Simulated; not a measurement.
Reactions of C$_{2}$H$_{2}$BrF$_{3}$, SMILES `FC(F)(F)CBr`.

Program: an electronic-structure code. Geometries: PBE0-D4/def2-TZVP. ΔE: electronic, gas phase. CCSD(T)/CBS is the MP2 limit (def2-TZVPP, def2-QZVPP) plus CCSD(T) − MP2 in def2-TZVPP, frozen cores. This one scheme is used for every species. Functionals use def2-TZVPP. Elements past krypton have def2 core potentials. For Br, Hf outer-core shells are correlated without core-valence functions, which leaves a few kJ/mol of doubt a bond. Scalar relativity is left out up to krypton. One conformer a species, not always the lowest.

```csv
reaction,B97M-V (eV),CCSD(T)/CBS(def2) (eV)
`FC(F)(F)CBr` + H₂O → `OC(F)(F)F` + `CBr`,-0.15,0.01
`FC(F)(F)CBr` + `OBCl` → `FC(F)(F)COBCl` + HBr,0.29,0.34
`FC(F)(F)CBr` + HBr → `BrCBr` + `FC(F)F`,0.48,0.41
`FC(F)(F)CBr` + H₂ → `CBr` + `FC(F)F`,-0.51,-0.50
`FC(F)(F)CBr` + `[OH][Hf]([F])([F])[F]` → `FC(F)(F)C[O][Hf]([F])([F])[F]` + HBr,0.14,0.22
```

Largest T1 diagnostic: 0.016, for `[OH][Hf]([F])([F])[F]`.

Wall-clock times of runs on species here: PBE0-D4/def2-TZVP vibrational analysis (11 runs), 0.15 s to 3 min each. They ran on 2 to 4 threads of various AMD EPYC, Arm Neoverse and Intel Xeon processors (where recorded), plus one NVIDIA H100 GPU for one of the runs. Some shared hosts and GPUs; development build.
